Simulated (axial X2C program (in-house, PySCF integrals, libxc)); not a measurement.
**Ω levels of MdNC⁺ from open-shell CI on f12 s1**

Computed with an in-house all-electron X2C program for linear molecules (integrals from PySCF): two-component X2C with atomic mean-field Coulomb and Gaunt terms, basis Md dyall-v3z, N dyall-v3z, C dyall-v3z (cores contracted in-house). Orbitals come from Hartree–Fock averaged over the configuration Md f12 s1; CI then distributes these electrons over the f, s shells of Md.

Md–N–C held linear, bonds 2.112 and 1.170 Å (the second held) (near the minimum of the configuration average).

Active spinors (ω > 0):

```csv
shell,ω,ε (eV),character
f,5/2,-24.99,100% Md f
f,3/2,-24.85,100% Md f
f,1/2,-24.62,99% Md f
f,7/2,-22.70,100% Md f
f,5/2,-22.61,100% Md f
f,3/2,-22.47,99% Md f
f,1/2,-22.31,98% Md f
s,1/2,-9.43,"71% Md s, 15% Md d, 8% Md p"
```

Lowest levels of this model:

| Ω | energy (cm⁻¹) | g∥ | configuration |
| --- | --- | --- | --- |
| 1/2 | 0 | 1.21 | 100% f12 s1 |
| 3/2 | 5 | 3.68 | 100% f12 s1 |
| 5/2 | 78 | 6.25 | 100% f12 s1 |
| 7/2 | 301 | 8.81 | 100% f12 s1 |
| 9/2 | 762 | 11.28 | 100% f12 s1 |
| 1/2 | 1253 | 1.11 | 100% f12 s1 |
| 3/2 | 1261 | 3.31 | 100% f12 s1 |
| 5/2 | 1418 | 5.46 | 100% f12 s1 |
| 11/2 | 1534 | 13.64 | 100% f12 s1 |
| 7/2 | 1886 | 7.60 | 100% f12 s1 |
| 13/2 | 2398 | 15.95 | 100% f12 s1 |
| 9/2 | 2676 | 9.77 | 100% f12 s1 |
| 11/2 | 3346 | 12.01 | 100% f12 s1 |
| 7/2 | 5043 | 8.65 | 100% f12 s1 |
| 9/2 | 5172 | 11.25 | 100% f12 s1 |
| 5/2 | 5317 | 5.42 | 100% f12 s1 |
| 3/2 | 5716 | 3.25 | 100% f12 s1 |
| 1/2 | 5880 | 1.15 | 100% f12 s1 |
| 7/2 | 5932 | 7.37 | 100% f12 s1 |
| 5/2 | 5969 | 5.94 | 100% f12 s1 |
| 3/2 | 6375 | 3.56 | 100% f12 s1 |
| 1/2 | 6508 | 1.11 | 100% f12 s1 |
| 9/2 | 16679 | 10.27 | 100% f12 s1 |
| 11/2 | 17600 | 12.28 | 100% f12 s1 |

g∥ is the magnitude of 2⟨Lz + ge Sz⟩ for the +Ω component.

(1) From Ω and g∥ of the lowest level, whose 2⟨Lz + ge Sz⟩ is positive, find ⟨Sz⟩ and ⟨Lz⟩ (ge = 2.0023).

Occupations of the active spinors in the lowest level by ω, shell by shell in order of energy: -7/2: 0.99; -5/2: 1.00 0.80; -3/2: 0.99 0.39; -1/2: 0.97 0.84 0.47; 1/2: 0.98 0.56 0.53; 3/2: 0.99 0.54; 5/2: 1.00 0.94; 7/2: 1.00. The leading determinant has weight 0.31 among 67.

This point took 10 s on 1 thread of Arm Neoverse N1, on a shared host.

There is no dynamic correlation: spin–orbit spacings and, for f shells, spacings inside one term are the most reliable numbers, splittings between terms come out too wide, and energies between configurations are not reliable, so the lowest level need not be the ground state of the molecule. At most 4 roots were kept for each Ω > 0 (twice that for Ω = 0) within 2.2 eV of the lowest, so higher up levels can be missing between those listed; levels with Ω > 0 are doubly degenerate and listed once, Ω = 0 levels singly. The molecule was held linear; bending was not examined.

Answers

(1) Ω = ⟨Lz⟩ + ⟨Sz⟩ = 1/2 and ⟨Lz⟩ + ge⟨Sz⟩ = 0.605, so ⟨Sz⟩ = 0.10 and ⟨Lz⟩ = 0.40.
